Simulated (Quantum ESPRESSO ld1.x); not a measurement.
The numbers below are computed, except where a source is named.
Species: the protactinium ion Pa19+. Configuration: [Xe] 4f14 5d4.

Code: ld1.x of Quantum ESPRESSO 7.5. Model: scalar-relativistic Kohn-Sham, LDA (Slater exchange, VWN5 correlation), spin-polarised, spherical densities, point nucleus; open shells are filled with parallel spins first.

Energy parts (hartree):
total: -27069.482
kinetic: 31743.438
electron-nucleus: -67401.612
Hartree: 9022.600
exchange-correlation: -433.909

Orbitals (lengths in bohr, moments of r in powers of bohr):
orbital  occ.  eigenvalue (hartree)       <r^4>
1s up       1              -4166.45   2.072e-07
1s down     1              -4166.45   2.072e-07
2s up       1              -787.860  0.00002854
2s down     1              -787.824  0.00002854
2p up       3              -659.296  0.00002574
2p down     3              -659.264  0.00002574
3s up       1              -208.994    0.001008
3s down     1              -208.974    0.001007
3p up       3              -173.219    0.001193
3p down     3              -173.198    0.001193
3d up       5              -141.754   0.0009183
3d down     5              -141.725   0.0009182
4s up       1              -63.4448     0.02035
4s down     1              -63.4086     0.02033
4p up       3              -51.7192     0.02803
4p down     3              -51.6825     0.02797
4d up       5              -39.7874     0.03496
4d down     5              -39.7445     0.03480
4f up       7              -27.0802     0.03938
4f down     7              -27.0344     0.03896
5s up       1              -24.4239      0.3238
5s down     1              -24.2565      0.3213
5p up       3              -20.5732      0.4815
5p down     3              -20.3857      0.4797
5d up       4              -16.3590      0.7557
5d down     0              -16.1632      0.7587

The highest occupied level is 5d up at -445.15 eV. Summed over all electrons, <r^2> = 12.59 bohr^2, which gives a Langevin (diamagnetic) susceptibility term of -9.97 x 10^-6 cm^3/mol.

The run behind this took 0.95 s (wall time) on one thread (processor not recorded).
